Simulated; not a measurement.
All-electron atom: Pu24+ in [Xe] 4f14 5d2 (the NIST ground configuration). Method: scalar-relativistic Kohn-Sham, LB94 model potential, spin-polarised, spherical densities, finite nucleus; open shells are filled with parallel spins first (spin-orbit coupling, left out, can overturn this in heavy ions); Fermi nuclear charge, rms radius 5.8948 fm; computed with a radial shooting solver on a logarithmic mesh with Libxc functionals.

Normalised radial functions P(r) = r R(r), r in bohr:

r            5s up
0.0007065   0.1365
0.001063    0.1765
0.001611    0.2236
0.002442    0.2725
0.003701    0.3111
0.005566    0.3171
0.008437    0.2552
0.01279     0.0865
0.01939    -0.1879
0.02916    -0.4406
0.0442     -0.3967
0.067       0.1514
0.1016      0.6718
0.1527      0.1062
0.2315     -0.9273
0.3509     -0.0839
0.532       1.4908
0.8         1.0891
1.213       0.1847
1.838       0.0049
2.787       0.0000

5s up: eigenvalue -892.88 eV, 4 radial nodes at r = 0.0148, 0.0612, 0.158, 0.358 bohr, <r> = 0.611 bohr, 90 % of the charge inside 0.855 bohr.

Timing: the run behind this took 0.57 s on one thread (processor not recorded).
